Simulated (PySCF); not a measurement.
A calculated (B97-3, PySCF 2.14, cc-pwCVTZ-X2C, scalar relativity by spin-free X2C-1e) atom or ion has these occupied shells.

| shell | electrons | orbital energy (eV) | rms radius, mean of both spins (bohr) |
| --- | --- | --- | --- |
| 1s α | 1 | -106737.6 | 0.0161 |
| 1s β | 1 | -106737.6 | 0.0161 |
| 2s α | 1 | -19761.4 | 0.0650 |
| 2s β | 1 | -19761.4 | 0.0650 |
| 2p α | 3 | -16725.5 | 0.0608 |
| 2p β | 3 | -16725.5 | 0.0608 |
| 3s α | 1 | -4962.2 | 0.166 |
| 3s β | 1 | -4962.1 | 0.166 |
| 3p α | 3 | -4103.9 | 0.170 |
| 3p β | 3 | -4103.9 | 0.170 |
| 3d α | 5 | -3266.0 | 0.156 |
| 3d β | 5 | -3266.0 | 0.156 |
| 4s α | 1 | -1255.5 | 0.359 |
| 4s β | 1 | -1255.4 | 0.359 |
| 4p α | 3 | -971.52 | 0.385 |
| 4p β | 3 | -971.51 | 0.385 |
| 4d α | 5 | -656.37 | 0.405 |
| 4d β | 5 | -656.35 | 0.405 |
| 4f α | 7 | -323.72 | 0.411 |
| 4f β | 7 | -323.71 | 0.411 |
| 5s α | 1 | -284.43 | 0.757 |
| 5s β | 1 | -284.38 | 0.757 |
| 5p α | 3 | -197.34 | 0.851 |
| 5p β | 3 | -197.30 | 0.851 |
| 5d α | 5 | -97.783 | 1.02 |
| 5d β | 5 | -97.733 | 1.02 |
| 6s α | 1 | -57.285 | 1.69 |
| 6s β | 1 | -57.123 | 1.69 |
| 6p α | 3 | -35.692 | 2.05 |
| 6p β | 3 | -35.578 | 2.05 |
| 7s α | 1 | -15.324 | 3.93 |

Name the element and its charge.

Ac(2+) (actinium, charge +2), in [Rn] 7s1, 2S determinant.

Cost: the PySCF run behind this took 34 s on one thread of Arm Neoverse V1. The host was shared, so the time is rough. Work shared with other runs, such as the integrals, isn't counted.
